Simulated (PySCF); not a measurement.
Cartesian coordinates in Å; atom numbers follow the order of the lines, from 1:
```xyz
11

O     2.430    1.473   -0.798
N     2.009    0.349   -0.613
O     2.636   -0.678   -0.747
C     0.638    0.234   -0.203
C    -0.036   -0.928    0.078
C    -1.375   -0.659    0.449
C    -1.662    0.687    0.432
S    -0.322    1.649   -0.025
H     0.436   -1.908    0.013
H    -2.103   -1.425    0.719
H    -2.611    1.166    0.670
```

Geometry: PBE0-D3(BJ)/def2-SVP; GIAO shifts from PySCF 2.14.0 with density-fitted response routines, gas phase, non-relativistic, averaged over equivalent atoms.

At PBE0/cc-pVTZ (286 basis functions, 43 s wall time on 1 thread of an Arm Neoverse V1, shared host):
```csv
atoms,δ (ppm)
O1/O3,597.2
N2,382.2
C4,161.5
C7,139.1
C5,132.0
C6,129.9
S8,221.2
H9,8.00
H11,7.48
H10,7.05
```

References, each an isolated molecule treated in the same way: H2O for ¹⁷O (σ = 334.84 ppm); NH3 for ¹⁵N (σ = 266.77 ppm); TMS for ¹³C (σ = 187.29 ppm) and ¹H (σ = 31.29 ppm); ³³S (σ = 524.82 ppm) against CS2.

What do these become at PBE0/IGLO-III?

## Answers


| atoms | δ at PBE0/IGLO-III | change |
| --- | --- | --- |
| O1/O3 | 607.8 | +10.6 |
| N2 | 388.3 | +6.1 |
| C4 | 166.9 | +5.4 |
| C7 | 143.2 | +4.1 |
| C5 | 136.2 | +4.2 |
| C6 | 133.3 | +3.4 |
| S8 | 251.5 | +30.3 |
| H9 | 8.09 | +0.09 |
| H11 | 7.51 | +0.03 |
| H10 | 7.06 | +0.01 |

Scale: ¹⁷O (327.19 ppm) vs H2O; ¹⁵N (260.55 ppm) vs NH3; ¹³C (183.78 ppm), ¹H (31.37 ppm) against TMS; ³³S (518.71 ppm) against CS2 (reference shieldings calculated alike).

The largest change is at S8 (aromatic ring sulfur). Cost: 319 basis functions, 47 s wall time on 1 thread of an Arm Neoverse V1, shared host. The order of the carbon signals is the same at both levels.

Unscaled 17O shifts of doubly bonded oxygen tend to come out too high, by tens of ppm or more. Experimental scales use liquid or dissolved standards, which lie at an offset from isolated NH3 (liquid NH3: subtract about 20 ppm) and H2O (liquid H2O: subtract about 36 ppm). Unscaled 15N shifts of sp2 nitrogen come out 20 to 40 ppm too high even then.
